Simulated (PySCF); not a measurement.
Here is a job for PySCF.
```python
from pyscf import gto, scf, cc

mol = gto.Mole()
mol.atom = '''
    N    -0.000000   -0.000000   -1.033215
    P     0.000000    0.000000    0.482167
'''
mol.basis = '6-31g*'
mol.charge = -1
mol.spin = 1
mol.verbose = 4
mol.build()

mf = scf.UHF(mol)
mf.kernel()

mycc = cc.CCSD(mf)
mycc.diis_space = 3
mycc.kernel()
print('E(CCSD) = %.10f' % mycc.e_tot)
mf.analyze()
```

Question: What is the computed MP2 correlation energy (CCSD/6-31G* run with PySCF)?

Answer: -0.2676 Eh

Question: What total energy does CCSD/6-31G* give?

Answer: -395.3761 Eh

Question: Predict the number of basis functions from CCSD/6-31G*.

Answer: 32

Question: What coupled-cluster correlation energy (without the perturbative part) does CCSD/6-31G* give?

Answer: -0.2806 Eh

Question: Predict the SCF-reference <S^2> from CCSD/6-31G*.

Answer: 0.786

Question: Estimate the SCF-reference HOMO energy that CCSD/6-31G* returns for this input.

Answer: -0.03 eV

These values belong to the state on which the SCF converged, which isn't shown to be the lowest.
